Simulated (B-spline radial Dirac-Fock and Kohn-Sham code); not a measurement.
# Lv: non-radiative channels of the 3d3/2 vacancy

System: neutral livermorium in the configuration [Rn] 5f14 6d10 7s2 7p4 (predicted ground configuration).

Level of theory: independent-particle radiative and Coulomb Auger rates from relativistic LDA hole-state orbitals, with Dirac-Fock energies; an atomic code on a B-spline grid. Kinetic energies are configuration averages from the vacuum level; the two-hole energies are estimated from single-hole states.

```tsv
transition	kinetic energy (eV)	width (meV)	share (%)
M4-M5O4	91.90	254	3.9
M4-M5O6	354.6	405	6.2
M4-N1N4	1855.5	160	2.4
M4-N2N4	2127.4	141	2.2
M4-N1N6	2539.2	136	2.1
M4-N2N6	2807.3	178	2.7
M4-N2N7	2847.1	133	2.0
M4-N3N4	3058.6	230	3.5
M4-N4N4	3471.2	223	3.4
M4-N4N5	3616.1	416	6.4
M4-N4N6	4160.9	275	4.2
M4-N4N7	4198.6	312	4.8
M4-N5N6	4302.4	348	5.3
M4-N4O3	4827.9	64.7	1.0
M4-N6N6	4842.8	342	5.2
M4-N6N7	4883.6	957	14.7
M4-N4O4	5011.2	91.8	1.4
M4-N4O5	5049.2	103	1.6
M4-N5O4	5155.0	65.2	1.0
M4-N4O7	5281.0	62.5	1.0
M4-N6O5	5736.6	80.3	1.2
M4-N6O6	5960.0	112	1.7
M4-N6O7	5968.2	175	2.7
M4-N7O6	6001.4	129	2.0
```

The listed channels hold 83 % of the non-radiative rate. Summed by principal shells, of 6.53 eV in all: MNN 61.2 %, MNO 22.1 %, MMO 11.2 %, MNP 2.1 %, MOO 2.0 %, MMP 0.9 %.

Values without a named source are computed, but for edge energies of neutral atoms, which are taken from tables.
